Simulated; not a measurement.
The same ligand exchange along the group B, Al, Ga, In.

Calculated with an electronic-structure code (gas phase, PBE0-D4/def2-TZVP geometries, no zero-point term in ΔE). CCSD(T)/CBS is the MP2 limit (def2-TZVPP, def2-QZVPP) plus CCSD(T) − MP2 in def2-TZVPP, frozen cores. This one scheme is used for every species. Functionals use def2-TZVPP. Elements past krypton have def2 core potentials. For Ga, In, Se outer-core shells are correlated without core-valence functions, which leaves a few kJ/mol of doubt a bond. Scalar relativity is left out up to krypton. Each species was taken in one conformer, which may not be the lowest.

| reaction | PBE-D4 (kcal/mol) |
| --- | --- |
| `C[Se]B(F)F` + PH₃ → `C[Se]P` + `FBF` | 8.2 |
| `C[Se][Al]([F])[F]` + PH₃ → `C[Se]P` + `[F][AlH][F]` | 19.9 |
| `C[Se][Ga]([F])[F]` + PH₃ → `C[Se]P` + `[F][GaH][F]` | 16.7 |
| `C[Se][In]([F])[F]` + PH₃ → `C[Se]P` + `[F][InH][F]` | 17.2 |

(1) Give the CCSD(T)/CBS values in the same order. (Best estimate.)

Largest T1 diagnostic: 0.017, for `[F][InH][F]`.

Answers

(1) Computed: 7.9, 21.4, 18.2, 19.4 kcal/mol.

Wall times of runs on species here (4 to 8 atoms): PBE-D4/def2-TZVPP single point (10 runs), 0.65 to 3 s each; PBE0-D4/def2-TZVP vibrational analysis (10 runs), 8.5 s to 3 min each. They ran on 2 to 4 threads of Arm Neoverse V1 or Arm Neoverse V2 (where recorded). Some hosts were shared, and the program was a development build.
